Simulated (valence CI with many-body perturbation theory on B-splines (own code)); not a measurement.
Level structure of Rg48+

Calculated by valence CI with perturbative core correlation (CI+MBPT): three valence electrons over a frozen Dirac-Fock core [Kr] 4d10 4f14, a basis of 9 s, 9 p, 8 d, 6 f, 3 g, 1 h functions for each j, with the one-electron correlation potential Σ1, the two-electron term Σ2, the three-electron term Σ3, Breit, model QED; selected CI, second order for the rest, scaled by the run's own slope (own B-spline code, finite nucleus).

The last digits are not significant, and no measured levels were compared; by estimate large intervals hold to a few tenths of a per cent, small ones and those within an open d or f shell to about a per cent. The list stops below the first excitations out of the core. The start configuration was taken from a lighter ion of the sequence.

Levels 1 to 7 of 7, with energies above the lowest level, (5s^2 5p1/2) J=1/2. "Leading %" is the weight of the configuration and term that name the level; weights of strongly mixed levels are sums over their largest components and can fall short, so below about 35 % the name and the second component can differ from the true leading terms, or belong to a minority configuration. In the jj column 3d3/2^4 stands for four electrons in 3d with j = 3/2.

```
No.  Configuration  Term    J  E (Ry)  Leading %              Leading jj      g
  1          5s²5p   ²P°  1/2   0.000        100      5s^2 5p1/2 (100 %)  0.658
  2          5s5p²    ⁴P  1/2   8.146         49      5s 5p1/2^2 (100 %)  2.058
  3          5s²5p   ²P°  3/2  18.977        100      5s^2 5p3/2 (100 %)  1.329
  4          5s5p²    ⁴P  3/2  26.215         88  5s 5p1/2 5p3/2 (100 %)  1.625
  5          5s5p²    ²D  5/2  26.783         64   5s 5p1/2 5p3/2 (99 %)  1.337
  6          5s5p²    ²D  3/2  27.455         58   5s 5p1/2 5p3/2 (98 %)  1.025
  7          5s5p²    ²P  1/2  27.501         68  5s 5p1/2 5p3/2 (100 %)  1.299
```

The ionisation energy to 5s² ¹S0 of the next ion comes out as 2268.6 eV. All 7 levels together are meant to be complete up to 27.833 Ry.

Run time: the run behind this took 82 s of wall time on one thread of Arm Neoverse V1. The host was shared, so the time is rough.
